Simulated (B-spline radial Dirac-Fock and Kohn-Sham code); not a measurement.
# Internal conversion coefficients of Np at 720 keV

Z = 93 (neptunium), transition energy 720 keV. The computed values come from a B-spline atomic structure program: a Dirac-Hartree-Slater potential of the neutral atom with a Latter tail (no hole, which puts coefficients of high multipoles low close above an edge), finite nucleus with surface currents. Subshells that would emit electrons below 1 keV are left out.

Input file task.json (cfg lists n, l and occupation; rrms is the nuclear radius in fm):

```json
{"items": [{
  "Z": 93,
  "q": 0,
  "cfg": [[1, 0, 2], [2, 0, 2], [2, 1, 6], [3, 0, 2], [3, 1, 6], [3, 2, 10], [4, 0, 2], [4, 1, 6], [4, 2, 10], [4, 3, 14], [5, 0, 2], [5, 1, 6], [5, 2, 10], [5, 3, 4], [6, 0, 2], [6, 1, 6], [6, 2, 1], [7, 0, 2]],
  "A": 237,
  "rrms": 5.7436,
  "do": "conversion",
  "gamma": [720.0],
  "edges": {"K": 118669.0, "L1": 22427.0, "L2": 21600.0, "L3": 17610.0, "M1": 5739.0, "M2": 5366.0, "M3": 4435.0, "M4": 3849.0, "M5": 3664.0, "N1": 1501.0, "N2": 1328.0, "N3": 1085.0, "N4": 816.0, "N5": 771.0, "N6": 414.0, "N7": 403.0, "O1": 338.0, "O2": 274.0, "O3": 206.0, "O4": 109.0, "O5": 101.0}
}]}
```

Command: `python xray2_run.py task.json out`

```csv
subshell,electron energy (keV),E3,E4,E5,M3,M5
K,601.33,0.0366,0.0777,0.157,0.344,1.11
L1,697.57,0.00846,0.0236,0.0623,0.0836,0.404
L2,698.40,0.0118,0.0467,0.154,0.0187,0.141
L3,702.39,0.00163,0.00550,0.0183,0.00773,0.167
M1,714.26,0.00215,0.00627,0.0172,0.0212,0.109
M2,714.63,0.00327,0.0131,0.0442,0.00521,0.0407
M3,715.57,0.000474,0.00162,0.00548,0.00232,0.0529
M4,716.15,7.30e-06,8.38e-05,0.000706,4.18e-05,0.00144
M5,716.34,4.02e-06,2.76e-05,0.000156,4.49e-06,0.000661
N1,718.50,0.000600,0.00177,0.00491,0.00591,0.0310
N2,718.67,0.000903,0.00365,0.0123,0.00144,0.0114
N3,718.91,0.000131,0.000449,0.00153,0.000648,0.0150
N4,719.18,2.29e-06,2.65e-05,0.000225,1.32e-05,0.000460
N5,719.23,1.26e-06,8.71e-06,4.95e-05,1.41e-06,0.000211
N6,719.59,2.29e-09,1.08e-08,1.08e-07,3.56e-09,6.44e-07
N7,719.60,1.86e-09,7.03e-09,5.79e-08,1.16e-09,1.04e-07
total,,0.0666,0.182,0.484,0.493,2.11
```

Question: For a pure E3 transition, what fraction of decays emits a photon?

Answer: 1/(1 + α) = 0.938 with the total α = 0.0666; the total includes the outer subshells that are not listed.
